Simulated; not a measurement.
Consider the cleavage of the Si–Si bond: `C[Si](O)(F)[SiH3]` + `CO[Si](O)(O)O` → `CO[Si](O)(O)O[SiH3]` + `C[SiH](O)F`.

Program: an electronic-structure code. Geometries: PBE0-D4/def2-TZVP. ΔE: electronic, gas phase. CCSD(T)/CBS is the MP2 limit (def2-TZVPP, def2-QZVPP) plus CCSD(T) − MP2 in def2-TZVPP, frozen cores. One conformer a species, not always the lowest.

| species | MP2/def2-QZVPP energy (Eh) |
| --- | --- |
| `C[Si](O)(F)[SiH3]` | -795.38030 |
| `CO[Si](O)(O)O` | -631.50308 |
| `CO[Si](O)(O)O[SiH3]` | -921.79451 |
| `C[SiH](O)F` | -505.13876 |

(1) Work out ΔE.

Largest T1 diagnostic among the species: 0.012.

## Answers

(1) ΔE = (-921.79451) + (-505.13876) − (-795.38030) − (-631.50308) = -0.04989 Eh = -31.3 kcal/mol. CCSD(T)/CBS gives -29.3 kcal/mol.

From PBE to PBE0 (25 % exact exchange), in def2-TZVPP and without D4, ΔE moves by −2.5 kcal/mol. In def2-TZVPP, CCSD(T) changes the Hartree–Fock value by +6.9 kcal/mol (the triples alone add +1.0 kcal/mol) and MP2 changes it by +5.2 kcal/mol.

Wall times of runs on species here: PBE0-D4/def2-TZVP vibrational analysis (3 runs), 1.8 to 3.2 min each. They ran on 2 to 4 threads of Arm Neoverse V1 or Arm Neoverse V2 (where recorded). Some shared hosts; development build.
